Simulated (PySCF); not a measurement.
**Electron correlation in Pu⁸⁰⁺ (plutonium, charge +80)**

[Ne] 3s2 3p2, high-spin 3P determinant. Calculation: PySCF 2.14, in an even-tempered Gaussian basis (16 s from 29 bohr⁻², ratio 2.5; 10 p from 37 bohr⁻², ratio 2.5; 4 d from 140 bohr⁻², ratio 2.7; 4 f from 210 bohr⁻², ratio 2.7); the non-relativistic Hamiltonian (point nucleus). Frozen: 1s2; 12 electrons correlated; the 17 highest virtual orbitals of each spin left out.

| level | correlation energy (mhartree) |
| --- | --- |
| CCSD | -586.22 |
| (T) | -1.16 |
| CCSD(T) | -587.38 |

Diagnostics: T1 = 0.00055, D1 = 0.0024, largest double amplitude 0.081.

A non-relativistic calculation at this Z misses sizeable relativistic shifts. Spin-orbit coupling is strong in this species (close to jj coupling), so the high-spin LS determinant is a model state, not a physical level.

Cost of the coupled-cluster step: about 30 core-seconds, for 12 correlated electrons.

At this charge a non-relativistic calculation is a model, useful for the Z dependence of the correlation energy.

Spin-orbit coupling is strong in this species, so the high-spin LS determinant is a model state.
